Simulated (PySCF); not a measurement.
C2H10Al2O2, neutral, multiplicity 1. Atoms are numbered in the order given.

```xyz
16

Al     0.0000     0.0000     1.4258
Al     0.0000     0.0000    -1.4258
O     -1.1984    -0.1654     0.0000
C     -2.6078     0.0198     0.0000
H     -2.9157     0.5880     0.8922
H     -3.1222    -0.9545     0.0000
H     -2.9157     0.5880    -0.8922
H     -0.3064     1.3490     2.2025
H      0.3064    -1.3490     2.2025
O      1.1984     0.1654     0.0000
C      2.6078    -0.0198     0.0000
H      2.9157    -0.5880    -0.8922
H      2.9157    -0.5880     0.8922
H      3.1222     0.9545     0.0000
H     -0.3064     1.3490    -2.2025
H      0.3064    -1.3490    -2.2025
```

Coordinates come from a B3LYP-D3(BJ)/def2-SVP optimisation. The isomer is the one that the SMILES or the coordinates give; other isomers of the formula were not compared.

Method: PySCF with M06-2X/def2-TZVP.

ESP charges are fitted to the potential on shells at 1.4 to 2.0 van der Waals radii. Atomic charges (e):

```csv
atom,meta-Löwdin,Mulliken,Löwdin,IAO,ESP fit
Al1,0.69,0.37,-0.03,0.86,0.68
Al2,0.69,0.37,-0.03,0.86,0.68
O3,-0.61,-0.32,0.21,-0.65,-0.28
C4,-0.10,-0.26,-0.31,-0.18,-0.30
H5,0.12,0.15,0.12,0.15,0.14
H6,0.12,0.15,0.12,0.15,0.15
H7,0.12,0.15,0.12,0.15,0.14
H8,-0.17,-0.12,-0.11,-0.23,-0.27
H9,-0.17,-0.12,-0.11,-0.23,-0.27
O10,-0.61,-0.32,0.21,-0.65,-0.28
C11,-0.10,-0.26,-0.31,-0.18,-0.30
H12,0.12,0.15,0.12,0.15,0.14
H13,0.12,0.15,0.12,0.15,0.14
H14,0.12,0.15,0.12,0.15,0.15
H15,-0.17,-0.12,-0.11,-0.23,-0.27
H16,-0.17,-0.12,-0.11,-0.23,-0.27
```
